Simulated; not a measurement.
Reactions of `O=C1OC1F`.

Calculated with an electronic-structure code (gas phase, PBE0-D4/def2-TZVP geometries, no zero-point term in ΔE). CCSD(T)/CBS adds triple-zeta CCSD(T) − MP2 to the extrapolated MP2 energy (def2 sets, frozen cores). This one scheme is used for every species, atoms too. Functionals use def2-TZVPP. No spin–orbit coupling; open shells (•) take unrestricted orbitals. Spin–orbit coupling would lower the free atoms: a little for C, F, O. Each species was taken in one conformer, which may not be the lowest.

```tsv
reaction	MP2/CBS(def2) (eV)	CCSD(T)/def2-SVP (eV)	CCSD/CBS(def2) (eV)	B2PLYP (eV)
`O=C1OC1F` + SiH₄ → `O=C1OC1[SiH3]` + H–F	-0.85	-0.40	-0.74	-0.59
`O=C1OC1F` → 2 C• + F• + H• + 2 O•	28.96	25.99	26.59	27.29
`O=C1OC1F` → `O=C=C(O)F`	0.69	0.64	0.55	0.56
`O=C1OC1F` + H₂ → `O=C1CO1` + H–F	-1.04	-0.79	-1.05	-0.92
```

Task: Give the CCSD(T)/CBS values in the same order. (An estimate is asked.)

Result: the program gave: -0.75, 27.42, 0.58, -1.01 eV.

Largest T1 diagnostic: 0.017, for `O=C1CO1`.

Wall times of runs on species here (2 to 9 atoms): CCSD(T)/def2-SVP single point (7 runs), 0.1 to 6 s each; PBE0-D4/def2-TZVP vibrational analysis (7 runs), 0.15 s to 3 min each. They ran on 2 threads of Arm Neoverse V1 or Intel Xeon at 2.6 GHz (where recorded). Some hosts were shared, and the program was a development build.
